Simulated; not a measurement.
`BC1(O)CC1` and `BC1(C)CC1` differ in one atom or group.

PBE0-D4/def2-TZVP geometries, multiplicity 1. Each molecule was computed in one conformer, which needn't be the lowest.

```json
{"property": "HOMO–LUMO gap (PBE0/def2-TZVPP) / eV", "`BC1(O)CC1`": "7.87"}
{"property": "LUMO energy (PBE/def2-TZVPP) / eV", "`BC1(O)CC1`": "-0.40"}
{"property": "size of the dipole moment (PBE/def2-TZVPP) / D", "`BC1(O)CC1`": "1.21"}
{"property": "size of the dipole moment (ωB97M-V/def2-TZVPP) / D", "`BC1(O)CC1`": "1.11"}
{"property": "LUMO energy (ωB97M-V/def2-TZVPP) / eV", "`BC1(O)CC1`": "2.14"}
{"property": "HOMO energy (PBE/def2-TZVPP) / eV", "`BC1(O)CC1`": "-6.12"}
```

Problem. What does the change do to each property? (Best estimate.)

Solution. Computed: 
```
                                          property  `BC1(C)CC1`  shift
              HOMO–LUMO gap (PBE0/def2-TZVPP) / eV         7.03  -0.84
                 LUMO energy (PBE/def2-TZVPP) / eV        -2.07  -1.67
    size of the dipole moment (PBE/def2-TZVPP) / D         1.24   0.03
size of the dipole moment (ωB97M-V/def2-TZVPP) / D         1.08  -0.03
             LUMO energy (ωB97M-V/def2-TZVPP) / eV         0.77  -1.37
                 HOMO energy (PBE/def2-TZVPP) / eV        -6.92  -0.80
```

With PBE0 the HOMO falls by 0.78 eV and the LUMO falls by 1.61 eV, so the gap narrows by about 0.83 eV. PBE moves the HOMO by -0.80 eV and ωB97M-V by -0.79 eV. Dipoles are sizes alone; their direction can turn.

Positive LUMOs are unbound, so they and the gaps depend on the basis.

Wall times of runs on species here (12 to 14 atoms): PBE0-D4/def2-TZVPP single point (2 runs), 2.5 to 3.3 s each; wB97M-V/def2-TZVPP single point (2 runs), 10 to 13 s each; PBE0-D4/def2-TZVP relaxation (2 runs), 40 to 91 s each. They ran on 4 threads of Arm Neoverse V1. The hosts were shared with other jobs. The program was a development build.
